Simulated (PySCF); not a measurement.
A GIAO shielding run with PySCF (density fitting, non-relativistic, gas phase) on `InChI=1S/C2H10NPSi/c1-2-5(3)4/h5H,2-4H2,1H3/t5-/m0/s1`:

```
$ OMP_NUM_THREADS=1 python probes_run.py task.json out

{"job": {"kind": "nmr", "xc": "PBE0", "basis": "pcSseg-1"}, "charge": 0, "multiplicity": 1}
C     -2.115177    -0.179597     0.095525
C     -0.971760     0.692044    -0.404379
Si     0.737597    -0.054087    -0.029071
N      0.882806    -1.532746    -0.900155
P      2.347377     1.235105    -0.922279
H     -2.038633    -0.335867     1.169031
H     -2.093133    -1.152212    -0.389730
H     -3.079095     0.282075    -0.112139
H     -1.051042     1.679533     0.053033
H     -1.076700     0.840145    -1.480064
H      0.876567    -0.188616     1.439996
H      0.215703    -2.272460    -0.756706
H      1.794244    -1.913301    -1.095745
H      3.365125     0.651633    -0.191739
H      2.201708     2.256340    -0.003147
```

Hardware: 1 thread of an Arm Neoverse V1, shared host. The job also computes population analyses, field gradients.

Task: How large is the calculation?

Result: 58 electrons, 149 basis functions and 816 auxiliary functions.

Task: How long does it take, and how much memory does it need?

Result: 15 s of wall time, with 12 SCF cycles and 4 response iterations; peak memory 0.71 GiB. Times on a shared host scatter by some tens of per cent.
